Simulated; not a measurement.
Values are calculated unless marked as measured or tabulated.
Q: Cf16+, configuration [Hg] 5f2. Level of theory: non-relativistic Kohn-Sham, PBE, spin-unpolarised, spherical densities, point nucleus; relativity is left out, which matters for an element this heavy (a radial shooting solver on a logarithmic mesh with Libxc functionals). Some entries of the table are withheld. Estimate them.

| orbital | occ. | eigenvalue (eV) | r(max) (bohr) |
|---|---|---|---|
| 1s | 2 | -114864.8 | 0.01024 |
| 2s | 2 | -20441.21 | 0.05533 |
| 2p | 6 | -19829.58 | 0.04278 |
| 3s | 2 | -5493.797 | 0.1489 |
| 3p | 6 | -5190.670 | 0.1393 |
| 3d | 10 | -4624.294 | (1) |
| 4s | 2 | -1660.162 | 0.3219 |
| 4p | 6 | -1516.966 | 0.3179 |
| 4d | 10 | -1249.206 | 0.3044 |
| 4f | 14 | (2) | 0.2546 |
| 5s | 2 | -594.0466 | 0.6449 |
| 5p | 6 | -534.8348 | 0.6594 |
| 5d | 10 | -428.7069 | 0.6918 |
| 5f | 2 | -296.7543 | 0.7624 |
| 6s | 2 | -283.4268 | (3) |
| 6p | 0 | -259.5987 | 1.278 |
| 7s | 0 | -169.0047 | 2.072 |

A: 
(1) 3d r(max) (bohr): 0.1083
(2) 4f eigenvalue (eV): -876.2206
(3) 6s r(max) (bohr): 1.223

Cost: the run behind this needed 0.15 s on one thread (processor not recorded).
